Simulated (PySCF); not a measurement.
C$_{2}$H$_{4}$N (SMILES [CH-]1CN1), charge -1, singlet, at a GFN2-xTB geometry (in this run its highest filled SCF level lies above zero, so its values depend strongly on the basis, on diffuse functions most of all). Base run: PySCF with BLYP/STO-3G.

The PySCF input:
```python
from pyscf import gto, scf, dft

mol = gto.M(
    atom='''
C    -0.160795   -0.431240    0.824969
N    -0.046902    0.846065    0.038230
C    -0.061193   -0.431578   -0.659590
H     0.898577    1.261865    0.003894
H    -0.963438   -0.593265   -1.266615
H     0.877753   -0.710369    1.244313
H     0.847354   -0.703781   -1.241476
''',
    basis='sto-3g',
    charge=-1,
    spin=0,
    verbose=5,
)

mf = dft.RKS(mol)
mf.xc = 'blyp'
mf.kernel()
```

The base run was repeated with changes; each row names its change, and settings that it needs were set with it.

```
change                                           ΔE vs base (µEh)  fitting functions
-----------------------------------------------  ----------------  -----------------
base                                                          0.0                  -
auxbasis = even-tempered beta=3.0                           -9108                111
auxbasis = default (with mf = mf.density_fit())             -1040                299
auxbasis = cc-pvdz-jkfit                                     -381                302
auxbasis = cc-pvtz-jkfit                                     -220                357
auxbasis = def2-svp-ri                                      -9010                200
auxbasis = def2-universal-jfit                              -1466                191
auxbasis = cc-pvqz-jkfit                                     -133                522
auxbasis = autoaux                                          -3898                226
auxbasis = def2-tzvp-ri                                      -906                288
```

A fitting set is made for a task (jfit for Coulomb, jkfit for Coulomb and exchange, ri for correlation) and for a family of orbital bases.
